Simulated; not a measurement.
Reactions of C3H4ClN, SMILES `ClCC1=CN1`.

Isolated molecules relaxed with PBE0-D4/def2-TZVP; ΔE leaves out vibrations. CCSD(T)/CBS adds triple-zeta CCSD(T) − MP2 to the extrapolated MP2 energy (def2 sets, frozen cores). This one scheme is used for every species. Functionals use def2-TZVPP. One conformer a species, not always the lowest. Close contacts that the SMILES don't draw, and that count in the energies: Cl···Al 2.70 Å in `[NH2][AlH][CH2]Cl`.

| reaction | PBE0-D4 (eV) | PBE-D4 (eV) |
| --- | --- | --- |
| `ClCC1=CN1` + H₂O → `OC1=CN1` + `CCl` | 0.32 | 0.29 |
| `ClCC1=CN1` + H₂ → `C1=CN1` + `CCl` | -0.34 | -0.27 |
| `ClCC1=CN1` + `[NH2][AlH2]` → `[NH2][AlH][CH2]Cl` + `C1=CN1` | -0.11 | -0.10 |
| `ClCC1=CN1` + `CCF` → `CC(F)CCl` + `C1=CN1` | 0.11 | 0.14 |

**Question.** Give the CCSD(T)/CBS values in the same order. (An estimate is asked.)

**Answer.** The program gave: 0.47, -0.39, -0.18, 0.02 eV.

Largest T1 diagnostic: 0.014, for `OC1=CN1`.

Wall-clock times of runs on species here: PBE0-D4/def2-TZVP vibrational analysis (9 runs), 0.15 s to 4 min each. They ran on 2 threads of various Arm Neoverse and Intel Xeon processors (where recorded). Some shared hosts; development build.
